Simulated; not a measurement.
Th3+, configuration [Rn] 5f1.

Method: Dirac Kohn-Sham, BLYP, spin-unpolarised, spherical densities, finite nucleus; open shells fill j = l - 1/2 first; Fermi nuclear charge, rms radius 5.7848 fm; computed with a radial shooting solver on a logarithmic mesh with Libxc functionals.

Energy parts (hartree):
| part | energy |
|---|---|
| total | -26522.0686 |
| kinetic | 32072.9810 |
| electron-nucleus | -68004.9616 |
| Hartree | 9870.1204 |
| exchange-correlation | -460.2084 |

Orbitals (lengths in bohr, moments of r in powers of bohr; <r^-3> diverges for s and p1/2; r(max) is where P^2 peaks; r(90%) holds 90 % of the orbital's charge):
orbital  occ.  eigenvalue (hartree)  r(90%)    r(max)  <r^-3>
1s1/2       2             -4031.083  0.0261  0.008453       -
2s1/2       2             -747.2910  0.0924   0.05021       -
2p1/2       2             -720.7934  0.0801   0.03601       -
2p3/2       4             -594.6156  0.0933   0.04469   32630
3s1/2       2             -187.7217   0.225    0.1416       -
3p1/2       2             -175.5288   0.216    0.1311       -
3p3/2       4             -146.6316   0.241    0.1484    8015
3d3/2       4             -126.9038   0.216    0.1144    1423
3d5/2       6             -120.9719   0.223    0.1190    1109
4s1/2       2             -47.64783   0.475    0.3156       -
4p1/2       2             -42.16410   0.479    0.3116       -
4p3/2       4             -34.71649   0.530    0.3455    2086
4d3/2       4             -25.86584   0.540    0.3337   345.2
4d5/2       6             -24.48806   0.556    0.3436   262.0
4f5/2       6             -12.87680   0.572    0.2941   63.48
4f7/2       8             -12.52563   0.580    0.2985   59.57
5s1/2       2             -10.98298   0.987    0.6610       -
5p1/2       2              -8.89124    1.04    0.6819       -
5p3/2       4              -7.18590    1.15    0.7539   475.4
5d3/2       4              -4.11871    1.34    0.8225   63.62
5d5/2       6              -3.86928    1.38    0.8468   47.62
6s1/2       2              -2.37161    2.19     1.422       -
6p1/2       2              -1.77459    2.47     1.556       -
6p3/2       4              -1.49019    2.78     1.743   77.45
5f5/2       1              -0.83157    2.55     1.159   4.449
5f7/2       0              -0.80847    2.62     1.183   4.067
6d3/2       0              -0.80157    3.88     2.294   6.605
6d5/2       0              -0.77585    3.99     2.371   4.933
7s1/2       0              -0.77566    4.79     3.218       -

The highest occupied level is 5f5/2 at -22.628 eV. The density falls to 0.001 e/bohr^3 at r = 3.70 bohr. For comparison, the ionisation energy in NIST's Atomic Spectra Database is 28.65 eV (measured). In exact Kohn-Sham theory the highest level is minus the ionisation energy, but local and semilocal functionals leave it too shallow, through self-interaction and a potential that decays too fast; potentials with the right tail come closer. Summed over all electrons, <r^2> = 52.45 bohr^2, which gives a Langevin (diamagnetic) susceptibility term of -41.5 x 10^-6 cm^3/mol. The electron density at the nucleus is 5.218e+06 e/bohr^3.

Beside tabulated values, note that spin-unpolarised runs miss the spin-polarisation part of the exchange energy of open shells.

Time and hardware: the calculation behind this needed 0.27 s (wall time) on one thread (processor not recorded).
